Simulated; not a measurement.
C$_{2}$H$_{6}$AlFO (SMILES C[CH2][Al]([OH])[F]), singlet, geometry from GFN2-xTB (such geometries of metal compounds can be far from the true shape).

The program was given this input:
Input:
```yaml
crystal:
  periodic: [false, false, false]
  atoms:
    - {symbol: Al, position_ang: [0.18395911, 0.29657818, 0.46870367]}
    - {symbol: F, position_ang: [0.89310576, 0.20563826, 1.96549154]}
    - {symbol: C, position_ang: [-0.10285916, -1.39009887, -0.56959605]}
    - {symbol: C, position_ang: [-0.76448738, -1.14624617, -1.92614647]}
    - {symbol: H, position_ang: [-0.71114982, -2.08226476, 0.02060761]}
    - {symbol: H, position_ang: [0.85578733, -1.89858895, -0.71061474]}
    - {symbol: H, position_ang: [-0.15373890, -0.48935247, -2.54134044]}
    - {symbol: H, position_ang: [-1.73689213, -0.67492912, -1.80255073]}
    - {symbol: H, position_ang: [-0.90447366, -2.08554618, -2.46206606]}
    - {symbol: O, position_ang: [-0.25930608, 1.76430794, -0.11249061]}
    - {symbol: H, position_ang: [-0.50042525, 2.62802755, -0.41222732]}
basis:
  gaussian:
    orbitals: def2-SV_P_.json
hamiltonian:
  xc: b3lyp
```
The basis file holds def2-SV(P) in the JSON format of the Basis Set Exchange.

**Question.** Predict the total energy from B3LYP/def2-SV(P) run with an electronic-structure code.

**Answer.** -497.1800 Eh

**Question.** Estimate the number of basis functions that B3LYP/def2-SV(P) returns for this input.

**Answer.** 86
